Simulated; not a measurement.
Question: All-electron atom: the americium ion Am78+ in [Ne] 3s2 3p5. Method: scalar-relativistic Kohn-Sham, BLYP, spin-polarised, spherical densities, finite nucleus; open shells are filled with parallel spins first (spin-orbit coupling, left out, can overturn this in heavy ions); Fermi nuclear charge, rms radius 5.9048 fm; computed with a radial shooting solver on a logarithmic mesh with Libxc functionals. Some entries of the table are withheld. Estimate them.

orbital  occ.  eigenvalue (Ry)  r(max) (bohr)  <1/r> (bohr^-1)
1s up       1        -9740.893       0.007663            130.0
1s down     1        -9740.514       0.007662            130.0
2s up       1        -2252.812        0.04578            30.92
2s down     1        -2252.554        0.04579            30.92
2p up       3        -1943.375        0.03940            25.38
2p down     3        -1943.012        0.03940            25.38
3s up       1        -890.7438         0.1257            12.12
3s down     1        -889.7678         0.1257            12.11
3p up       3        -802.1842         0.1275            10.56
3p down     2        -801.2149         0.1275            10.56
3d up       0        -742.9374         0.1024              (1)
3d down     0        -742.1254         0.1023              (2)
4s up       0        -468.5614         0.2535              (3)
4s down     0        -468.1132         0.2536              (4)

Answer: 
(1) 3d up <1/r> (bohr^-1): 9.766
(2) 3d down <1/r> (bohr^-1): 9.769
(3) 4s up <1/r> (bohr^-1): 6.232
(4) 4s down <1/r> (bohr^-1): 6.227

Run time: the run behind this took 0.17 s on one thread (processor not recorded).
